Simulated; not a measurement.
H₃Si₂, charge +1, singlet, geometry from GFN2-xTB (a state made from the parent by changing its charge). Base run: BLYP/STO-3G.

The program was given this input:
Input:
```yaml
crystal:
  periodic: [false, false, false]
  atoms:
    - {symbol: Si, position_ang: [1.08973843, -0.57099265, 0.15543880]}
    - {symbol: Si, position_ang: [-0.96008937, 0.45684283, -0.11017245]}
    - {symbol: H, position_ang: [1.98893461, 0.44226541, -0.48189672]}
    - {symbol: H, position_ang: [-1.79656936, 1.60018563, -0.54775697]}
    - {symbol: H, position_ang: [-2.00745197, -0.44435350, 0.39592494]}
basis:
  gaussian:
    orbitals: STO-3G
hamiltonian:
  xc: blyp
total_charge: 1
```

Each row names what was changed in the base input (with any setting that the change needs).

```tsv
change	ΔE vs base (mEh)
base	0.000
point_charge = charge:1.0 position_ang:-5.2301, -0.8958, 1.7135	94.433
lower_state_search = full	0.000
final_grid = 14, 28, 59	0.000
lower_state_search = off	0.000
final_grid = 10, 20, 41	0.000
lower_state_search = light	0.000
fitting.mean_field = cc-pVTZ-JKFIT	(withheld)
nuclear_model = gaussian	(withheld)
fitting.mean_field = def2-universal-JKFIT	(withheld)
final_grid = 4, 8, 17	0.050
```

**Question.** Complete the blanks.

**Answer.** 
- fitting.mean_field = cc-pVTZ-JKFIT, ΔE vs base (mEh): -0.459
- nuclear_model = gaussian, ΔE vs base (mEh): 0.225
- fitting.mean_field = def2-universal-JKFIT, ΔE vs base (mEh): -1.468
